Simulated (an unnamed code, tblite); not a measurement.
Forces on [Al(CN)4]- (AlC₄N₄⁻) at its r2SCAN-D4/def2-SVPD geometry. Total charge -1; singlet.

The xTB rows come from tblite.

GFN1-xTB (tblite), largest force 0.88 eV/Å:

```xyz
9
positions Å, forces eV/Å
Al   -0.001    0.000    0.001   -0.003   -0.001    0.003
C    -1.548    1.184   -0.323   -0.560    0.442   -0.132
N    -2.456    1.888   -0.522    0.684   -0.535    0.155
C     0.962    0.602    1.617    0.354    0.219    0.594
N     1.531    0.955    2.572   -0.430   -0.266   -0.721
C     1.213    0.067   -1.554    0.443    0.027   -0.574
N     1.928    0.108   -2.475   -0.539   -0.032    0.697
C    -0.631   -1.854    0.264   -0.223   -0.683    0.095
N    -0.998   -2.950    0.419    0.274    0.829   -0.116
```

GFN2-xTB (tblite), largest force 1.53 eV/Å:

```
Al -0.004 -0.001 0.003
C -1.189 0.923 -0.264
N 0.940 -0.732 0.210
C 0.746 0.464 1.250
N -0.590 -0.366 -0.990
C 0.937 0.054 -1.207
N -0.740 -0.043 0.955
C -0.479 -1.436 0.202
N 0.378 1.138 -0.160
```

PBE-D4/def2-TZVPD (unnamed code), largest force 0.14 eV/Å:

```
Al -0.004 -0.001 0.004
C 0.113 -0.079 0.015
N -0.101 0.072 -0.015
C -0.067 -0.044 -0.113
N 0.061 0.039 0.102
C -0.087 -0.003 0.107
N 0.079 0.003 -0.098
C 0.049 0.128 -0.019
N -0.044 -0.116 0.017
```

Wall time with 9 atoms in the input: PBE-D4/def2-TZVPD single point in the unnamed code, 8 s on 4 threads, on Arm Neoverse N1. Time covers all that its run computed. The hosts were shared, and the unnamed code was a development build.
